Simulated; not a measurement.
**Molecular dynamics of Cl2H2OSn**

Input file:

```yaml
crystal:
  periodic: [false, false, false]
  atoms:
    - { symbol: Sn, position_ang: [-0.160381, 0.087039, -0.060966] }
    - { symbol: O, position_ang: [-0.469903, 0.206394, 1.872843] }
    - { symbol: H, position_ang: [-0.142301, -0.563053, 2.355321] }
    - { symbol: Cl, position_ang: [2.13049, -0.182268, -0.435342] }
    - { symbol: H, position_ang: [-0.774921, 1.484058, -0.798167] }
    - { symbol: Cl, position_ang: [-1.174484, -1.86037, -0.86099] }
basis:
  gaussian: { orbitals: def2-SVP }
hamiltonian:
  xc: pbe0
  dispersion: d4
md:
  timestep: 0.5
  n_steps: 100
  ensemble: nvt_nose_hoover
  temperature: 700.0
  initial_velocities: maxwell_boltzmann
  seed: 900078
```

Run as:

```bash
$ dft run input.yaml --threads 2 --pin off --max-ram 3072MiB --backend cpu --events-out ev --progress --plain --runs-dir out
```

It starts from a relaxed structure.

Output, in part (step lines, the closing report, with atoms numbered from 0):

```
md step     0: t =     0.00 fs  T =   700.0 K  F+E_penalty+E_count = -32939.21673154 eV  E_kin = 0.361928 eV  conserved = -32938.85480354 eV  (23 SCF iters)
[... lines left out ...]
Total energy: -32938.93482711 eV, -1210.4835280845 hartree
Atom 0 at    -0.148930     0.093598    -0.082222 Å, force     0.062522    -0.263138    -0.113959 eV/Å
Atom 1 at    -0.608207     0.021072     1.835305 Å, force     1.773239    -0.003330     0.295251 eV/Å
Atom 2 at     0.306884    -0.041586     2.209571 Å, force    -1.152500    -0.018466     0.305048 eV/Å
Atom 3 at     2.214037    -0.142520    -0.427957 Å, force    -0.878268     0.053502     0.177963 eV/Å
Atom 4 at    -0.689762     1.625493    -0.572001 Å, force    -0.007352    -0.065045    -0.411821 eV/Å
Atom 5 at    -1.249153    -1.857293    -0.782540 Å, force     0.202358     0.296476    -0.252482 eV/Å
Dipole moment:     0.088494     0.408541    -0.063751 e Å
```

The steps, from the saved trajectory:

| time (fs) | T (K) | potential energy less start (eV) | conserved less start (meV/atom) |
| --- | --- | --- | --- |
| 0 | 700 | 0.000 | 0.00 |
| 1.5 | 663 | 0.020 | 0.07 |
| 3 | 609 | 0.047 | 0.03 |
| 4.5 | 510 | 0.098 | 0.05 |
| 6 | 394 | 0.159 | 0.11 |
| 7.5 | 337 | 0.188 | 0.06 |
| 9 | 289 | 0.213 | 0.06 |
| 10.5 | 250 | 0.234 | 0.13 |
| 12 | 291 | 0.212 | 0.03 |
| 13.5 | 314 | 0.201 | 0.05 |
| 15 | 327 | 0.195 | 0.09 |
| 16.5 | 384 | 0.165 | 0.03 |
| 18 | 400 | 0.157 | 0.03 |
| 19.5 | 370 | 0.173 | 0.10 |
| 21 | 357 | 0.180 | 0.03 |
| 22.5 | 305 | 0.208 | 0.09 |
| 24 | 281 | 0.221 | 0.10 |
| 25.5 | 303 | 0.210 | 0.02 |
| 27 | 282 | 0.221 | 0.10 |
| 28.5 | 296 | 0.215 | 0.09 |
| 30 | 335 | 0.195 | 0.03 |
| 31.5 | 339 | 0.194 | 0.10 |
| 33 | 388 | 0.169 | 0.07 |
| 34.5 | 436 | 0.145 | 0.02 |
| 36 | 438 | 0.146 | 0.11 |
| 37.5 | 466 | 0.133 | 0.02 |
| 39 | 443 | 0.146 | 0.04 |
| 40.5 | 391 | 0.174 | 0.10 |
| 42 | 376 | 0.183 | 0.03 |
| 43.5 | 316 | 0.215 | 0.04 |
| 45 | 228 | 0.262 | 0.12 |
| 46.5 | 200 | 0.276 | 0.05 |
| 48 | 168 | 0.294 | 0.09 |
| 49.5 | 173 | 0.292 | 0.12 |

All steps were run. The conserved energy stayed within 0.13 meV per atom of its start (net change 0.096 meV per atom), so the integration is sound. The mean temperature of the second half is 53 % below the set value. A run of 0.05 ps of so small a system gives no equilibrium averages.

The same pairs are bonded in the first frame and the last. Pairs count as bonded within 1.25 times the sum of covalent radii (0.12 Å more for H–H).

Last frame:

```xyz
6
Properties=species:S:1:pos:R:3
Sn -0.149 0.094 -0.082
O -0.608 0.021 1.835
H 0.307 -0.042 2.210
Cl 2.214 -0.142 -0.428
H -0.690 1.625 -0.572
Cl -1.249 -1.857 -0.782
```

The run took 4.3 min on 2 threads of Arm Neoverse V1, with other jobs on the host, peak memory 0.19 GiB.
